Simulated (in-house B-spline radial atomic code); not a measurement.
## Binding energies in the nobelium ion No⁺

NIST's tabulated ground configuration is [Rn] 5f14 7s1; each binding energy is the energy of the ion with one electron taken from that subshell, relaxed, less that of the parent. All numbers are computed (Dirac-Kohn-Sham PBE0, spherical fractional occupations; Fermi nucleus of rms radius 5.89892 fm) with a radial B-spline atomic code at the basis-set limit, not measured. Energies include first-order Breit, QED and recoil terms.

Caution: exact exchange at fractional occupations of open shells leaves self-interaction of up to several eV.

```
subshell  X-ray name  binding energy (eV)   -ε (eV)  relaxation (eV)
      1s           K               149561  149704.6           -806.2
      2s          L1                29173   29179.7           -147.9
   2p1/2          L2              28320.8   28274.1           -201.0
   2p3/2          L3              21862.3   21786.5           -155.1
      3s          M1               7630.9    7624.9            -40.1
   3p1/2          M2               7211.7    7200.9            -44.7
   3p3/2          M3               5686.6    5663.0            -40.4
   3d3/2          M4               5038.6    5000.5            -50.3
   3d5/2          M5               4751.1    4710.3            -49.2
      4s          N1               2075.3    2068.4            -15.8
   4p1/2          N2               1876.5    1868.9            -16.1
   4p3/2          N3               1458.8    1446.5            -16.0
   4d3/2          N4               1147.1    1132.9            -16.4
   4d5/2          N5               1074.1    1058.7            -16.5
   4f5/2          N6                663.4     645.5            -17.9
   4f7/2          N7                643.2     624.7            -18.1
      5s          O1                492.3     487.0             -7.6
   5p1/2          O2                408.4     403.0             -7.5
   5p3/2          O3                299.3     292.1             -8.0
   5d3/2          O4                176.2     168.9             -7.6
   5d5/2          O5                160.2     152.4             -7.9
      6s          P1                79.02     73.75            -5.70
   6p1/2          P2                53.11     48.00            -5.42
   6p3/2          P3                36.25     30.97            -5.36
   5f5/2           -                23.21     16.29            -6.81
   5f7/2           -                 20.9     13.87            -6.85
      7s           -                12.25      9.61            -2.69
```

Relaxation = -ε minus the binding energy without Breit, QED and recoil terms. With a density functional, K lines can miss by some tenths of a per cent, more in light atoms.

Emission lines follow as differences of binding energies, with λ = 12398.42 eV·Å / E:

```
 line          holes  energy (eV)  wavelength (Å)
 K-L3     1s → 2p3/2     127698.6        0.097091
 K-L2     1s → 2p1/2     121240.1         0.10226
 K-M3     1s → 3p3/2     143874.3        0.086175
L3-M5  2p3/2 → 3d5/2      17111.2         0.72458
L2-M4  2p1/2 → 3d3/2      23282.2         0.53253
L1-M3     2s → 3p3/2      23486.4          0.5279
L3-M1     2p3/2 → 3s      14231.4          0.8712
L2-N4  2p1/2 → 4d3/2      27173.7         0.45627
M5-N7  3d5/2 → 4f7/2       4107.9          3.0182
M4-N6  3d3/2 → 4f5/2       4375.2          2.8338
```

Q: What screening constant σ does Moseley's law, E = (3/4)·13.6057 eV·(Z - σ)², need for K-L3?

A: σ = -9.87.

Moseley's non-relativistic formula needs a falling, then negative, screening constant for heavy elements, because relativity binds the 1s electron more strongly than the formula allows.

Q: What does it cost to remove both a 4d5/2 and a 5s electron?

A: 1591.5 eV, which is 25.13 eV more than the two single binding energies together.

Q: What does it cost to remove both a 2p1/2 and a 4s electron?

A: 30460 eV, which is 64.12 eV more than the two single binding energies together.

Q: What does it cost to remove both a 2p3/2 and a 5p1/2 electron?

A: 22299 eV, which is 27.94 eV more than the two single binding energies together.

Time and hardware: 40 timed runs behind this needed 1.5 to 2.2 s of wall time each (median 1.6 s), on one thread (processor not recorded).
